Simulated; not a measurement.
Input (RI-MP2/def2-QZVPP):
A basis named .json is the Basis Set Exchange file of that set.

Input:
```yaml
crystal:
  periodic: [false, false, false]
  atoms:
    - {symbol: Zn, position_ang: [-0.00000000, -0.00000000, -1.70988717]}
    - {symbol: Zn, position_ang: [0.00000000, 0.00000000, 1.70988717]}
basis:
  gaussian:
    orbitals: def2-QZVPP.json
    fitting: {mean_field: def2-universal-jkfit, correlation: def2-QZVPP-RIFIT.json}
magnetization: {spin_polarized: false}
correlation: {method: mp2, electrons: outside_noble_gas}
```

Output:

```
Functional definition: HF
integrals: 0.18 GiB planned
528 factors; integrals over basis functions are off by at most 9.7e-1 eV
632 factors; integrals over basis functions are off by at most 6.6e-1 eV
mean field: 0.69 GiB planned
mean field evaluation 1: about -96755.2375 eV, gradient 1.1e0 eV
mean field evaluation 2: about -96755.2428 eV, gradient 6.1e-1 eV
mean field evaluation 4: about -96755.2436 eV, gradient 2.2e-4 eV
mean field -96755.24358589 eV, -3555.6896187217 hartree, gradient 1.4e-6 eV, S^2 0.000000; 0 other end points of the search recorded, 0 dependent functions left out
18 core orbitals not correlated
reference -96755.24358589 eV, -3555.6896187217 hartree; 12, 12 occupied and 170, 170 virtual orbitals, 632 factors
second order -28.71552415 eV of doubles, -0.00000000 eV of singles
Total energy: -96783.95911004 eV, -3556.7448947703 hartree
```
